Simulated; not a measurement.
Results of a calculation; reference values are marked as such.
Ionisation ladder of neptunium, from Np44+ to Np65+. Each ion is in the ground configuration listed by NIST, and IE = E(next ion) - E(this ion). Code: a radial shooting solver on a logarithmic mesh with Libxc functionals. Model: Dirac Kohn-Sham, exchange-only PBE, spin-unpolarised, spherical densities, finite nucleus; open shells fill j = l - 1/2 first; Fermi nuclear charge, rms radius 5.7436 fm.

\begin{tabular}{lrrrrrrrrr}
species & configuration & E (hartree) & IE, Delta-SCF (eV) & -e(HOMO) (eV) & HOMO & <r> HOMO (bohr) & IE, NIST (eV) & kind & error (eV) \\ \hline
Np44+ & [Kr] 4d10 4f3 & -27650.5252 & 2150.8 & 2112.6 & 4f5/2 & 0.296 & 2140 & theory & +10.8 \\
Np45+ & [Kr] 4d10 4f2 & -27571.4831 & 2228.1 & 2189.3 & 4f5/2 & 0.293 & 2230 & theory & -1.9 \\
Np46+ & [Kr] 4d10 4f1 & -27489.6017 & 2306.4 & 2267.1 & 4f5/2 & 0.290 & 2310 & theory & -3.6 \\
Np47+ & [Kr] 4d10 & -27404.8442 & 2674.8 & 2638.7 & 4d5/2 & 0.316 & 2675 & theory & -0.2 \\
Np48+ & [Kr] 4d9 & -27306.5477 & 2747.3 & 2711.0 & 4d5/2 & 0.315 & 2745 & theory & +2.3 \\
Np49+ & [Kr] 4d8 & -27205.5855 & 2820.4 & 2783.8 & 4d5/2 & 0.313 & 2817 & theory & +3.4 \\
Np50+ & [Kr] 4d7 & -27101.9368 & 2894.1 & 2857.2 & 4d5/2 & 0.311 & 2894 & theory & +0.1 \\
Np51+ & [Kr] 4d6 & -26995.5807 & 2968.3 & 2931.1 & 4d5/2 & 0.309 & 2969 & theory & -0.7 \\
Np52+ & [Kr] 4d5 & -26886.4967 & 3043.1 & 3005.6 & 4d5/2 & 0.308 & 3041 & theory & +2.1 \\
Np53+ & [Kr] 4d4 & -26774.6649 & 3183.0 & 3144.4 & 4d3/2 & 0.299 & 3181 & theory & +2.0 \\
Np54+ & [Kr] 4d3 & -26657.6917 & 3260.6 & 3221.7 & 4d3/2 & 0.297 & 3255 & theory & +5.6 \\
Np55+ & [Kr] 4d2 & -26537.8672 & 3338.7 & 3299.6 & 4d3/2 & 0.295 & 3338 & theory & +0.7 \\
Np56+ & [Kr] 4d1 & -26415.1721 & 3417.3 & 3377.9 & 4d3/2 & 0.294 & 3413 & theory & +4.3 \\
Np57+ & [Kr] & -26289.5872 & 3722.8 & 3685.1 & 4p3/2 & 0.306 & 3718 & theory & +4.8 \\
Np58+ & [Ar] 3d10 4s2 4p5 & -26152.7754 & 3798.4 & 3760.6 & 4p3/2 & 0.305 & 3792 & theory & +6.4 \\
Np59+ & [Ar] 3d10 4s2 4p4 & -26013.1855 & 3874.2 & 3836.3 & 4p3/2 & 0.304 & 3872 & theory & +2.2 \\
Np60+ & [Ar] 3d10 4s2 4p3 & -25870.8103 & 3950.2 & 3912.2 & 4p3/2 & 0.302 & 3947 & theory & +3.2 \\
Np61+ & [Ar] 3d10 4s2 4p2 & -25725.6438 & 4369.4 & 4327.8 & 4p1/2 & 0.277 & 4353 & theory & +16.4 \\
Np62+ & [Ar] 3d10 4s2 4p1 & -25565.0725 & 4452.7 & 4411.0 & 4p1/2 & 0.276 & 4441 & theory & +11.7 \\
Np63+ & [Ar] 3d10 4s2 & -25401.4391 & 4680.9 & 4640.0 & 4s1/2 & 0.280 & 4658 & theory & +22.9 \\
Np64+ & [Ar] 3d10 4s1 & -25229.4190 & 4763.2 & 4722.0 & 4s1/2 & 0.279 & 4744 & theory & +19.2 \\
Np65+ & [Ar] 3d10 & -25054.3728 & 7608.4 & 7522.2 & 3d5/2 & 0.134 & 7610 & theory & -1.6 \\
\end{tabular}

Reference values: NIST Atomic Spectra Database (exp. = measured, semi-emp. = semi-empirical, theory = theoretical value adopted there). The ionisation energy per charge of the ion left behind rises most, in proportion, at Np65+ ([Ar] 3d10), from 73.281 to 115.28 eV. Spin polarisation and multiplet splitting are left out, so open shells lie too high by an amount that depends on their filling.

Beside tabulated values, note that spin-unpolarised runs miss the spin-polarisation part of the exchange energy of open shells.

Timing: 23 timed runs behind this took 0.06 to 0.11 s of wall time each (median 0.09 s), on one thread (processor not recorded).
